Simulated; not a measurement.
Values are calculated unless marked as measured or tabulated.
Th LIX, 32 electrons, occupied as [Ar] 3d10 4s2 4p2. Level of theory: Dirac Kohn-Sham, PBE, spin-unpolarised, spherical densities, finite nucleus; open shells fill j = l - 1/2 first; Fermi nuclear charge, rms radius 5.7848 fm (a radial shooting solver on a logarithmic mesh with Libxc functionals).

Normalised radial functions P(r) = r R(r) (large component), r in bohr:

r,3p3/2,3d3/2,3d5/2
0.001277,0.0175,0.0004,0.0001
0.00144,0.0218,0.0006,0.0002
0.001624,0.0271,0.0008,0.0002
0.001831,0.0337,0.0010,0.0003
0.002048,0.0412,0.0013,0.0004
0.002309,0.0511,0.0016,0.0006
0.002603,0.0633,0.0022,0.0009
0.002935,0.0782,0.0028,0.0012
0.003309,0.0964,0.0037,0.0017
0.003731,0.1186,0.0049,0.0024
0.004207,0.1455,0.0065,0.0033
0.004705,0.1757,0.0085,0.0045
0.005305,0.2144,0.0113,0.0063
0.005981,0.2606,0.0150,0.0088
0.006744,0.3155,0.0200,0.0122
0.007604,0.3802,0.0266,0.0170
0.008573,0.4558,0.0353,0.0234
0.009666,0.5432,0.0470,0.0323
0.01081,0.6358,0.0612,0.0433
0.01219,0.7470,0.0811,0.0592
0.01374,0.8699,0.1073,0.0804
0.0155,1.0027,0.1413,0.1087
0.01747,1.1421,0.1854,0.1461
0.0197,1.2831,0.2420,0.1949
0.02221,1.4184,0.3140,0.2581
0.02484,1.5310,0.3978,0.3328
0.02801,1.6252,0.5086,0.4330
0.03158,1.6776,0.6440,0.5574
0.03561,1.6719,0.8066,0.7090
0.04015,1.5909,0.9979,0.8900
0.04527,1.4190,1.2174,1.1006
0.05104,1.1446,1.4618,1.3388
0.05709,0.7921,1.7064,1.5810
0.06437,0.3168,1.9757,1.8525
0.07258,-0.2407,2.2373,2.1222
0.08183,-0.8469,2.4715,2.3711
0.09226,-1.4540,2.6559,2.5765
0.104,-2.0049,2.7671,2.7143
0.1173,-2.4402,2.7854,2.7626
0.1312,-2.6972,2.7071,2.7132
0.1479,-2.7820,2.5195,2.5541
0.1668,-2.6650,2.2360,2.2934
0.188,-2.3727,1.8816,1.9536
0.212,-1.9584,1.4919,1.5688
0.239,-1.4919,1.1064,1.1792
0.2695,-1.0422,0.7613,0.8229
0.3015,-0.6846,0.4976,0.5455
0.3399,-0.3943,0.2878,0.3207
0.3832,-0.2022,0.1495,0.1695
0.4321,-0.0911,0.0688,0.0795
0.4872,-0.0355,0.0277,0.0326
0.5493,-0.0118,0.0095,0.0115
0.6193,-0.0032,0.0028,0.0034
0.6927,-0.0008,0.0007,0.0009
0.781,-0.0001,0.0001,0.0002
0.8806,0.0000,0.0000,0.0000
0.9929,0.0000,0.0000,0.0000

3p3/2: eigenvalue -7154.2 eV, 1 radial node at r = 0.0690 bohr, <r> = 0.157 bohr, 90 % of the charge inside 0.234 bohr. 3d3/2: eigenvalue -6663.3 eV, 0 radial nodes, <r> = 0.135 bohr, 90 % of the charge inside 0.209 bohr. 3d5/2: eigenvalue -6491.7 eV, 0 radial nodes, <r> = 0.140 bohr, 90 % of the charge inside 0.215 bohr.

The run behind this needed 0.08 s of wall time on one thread (processor not recorded).
